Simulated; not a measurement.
Results of a calculation; reference values are marked as such.
The krypton ion Kr3+, configuration [Ar] 3d10 4s2 4p1 4d2 (not the ground configuration).

Level of theory: scalar-relativistic Kohn-Sham, AM05, spin-polarised, spherical densities, finite nucleus; open shells are filled with parallel spins first; Fermi nuclear charge, rms radius 4.1884 fm (a radial shooting solver on a logarithmic mesh with Libxc functionals).

Energy parts (hartree):
| part | energy |
|---|---|
| total | -2782.67126 |
| kinetic | 2845.70514 |
| electron-nucleus | -6660.57077 |
| Hartree | 1123.94828 |
| exchange-correlation | -91.75391 |

Orbitals (lengths in bohr, moments of r in powers of bohr; <r^-3> diverges for s and p1/2):
| orbital | occ. | eigenvalue (hartree) | <r^-3> | <r> |
|---|---|---|---|---|
| 1s up | 1 | -521.3339 | - | 0.04153 |
| 1s down | 1 | -521.3301 | - | 0.04153 |
| 2s up | 1 | -70.17392 | - | 0.1837 |
| 2s down | 1 | -70.16537 | - | 0.1837 |
| 2p up | 3 | -62.28944 | 1493 | 0.1602 |
| 2p down | 3 | -62.28108 | 1493 | 0.1602 |
| 3s up | 1 | -11.39868 | - | 0.5306 |
| 3s down | 1 | -11.39001 | - | 0.5305 |
| 3p up | 3 | -8.88609 | 222.5 | 0.5402 |
| 3p down | 3 | -8.87635 | 222.5 | 0.5400 |
| 3d up | 5 | -4.71571 | 27.12 | 0.5527 |
| 3d down | 5 | -4.70209 | 27.17 | 0.5511 |
| 4s up | 1 | -2.36427 | - | 1.445 |
| 4s down | 1 | -2.25662 | - | 1.431 |
| 4p up | 1 | -1.77107 | 26.89 | 1.624 |
| 4p down | 0 | -1.65441 | 27.81 | 1.617 |
| 4d up | 2 | -0.95142 | 2.136 | 2.179 |
| 4d down | 0 | -0.84122 | 1.989 | 2.274 |

The highest occupied level is 4d up at -25.889 eV. The configuration is held as typed, so some empty levels lie below it. The density falls to 0.001 e/bohr^3 at r = 3.72 bohr. The spin density at the nucleus is -2.359 e/bohr^3 (1s -0.224, 2s -0.191, 3s 0.179, 4s -2.123). Summed over all electrons, <r^2> = 25.29 bohr^2, which gives a Langevin (diamagnetic) susceptibility term of -20 x 10^-6 cm^3/mol. Spin moment in Bohr magnetons: 3.

Run on one thread of a shared host, so times are rough (Arm Neoverse N1): 0.23 s of CPU time, 0.23 s wall, 14 iterations on 2189 mesh points.
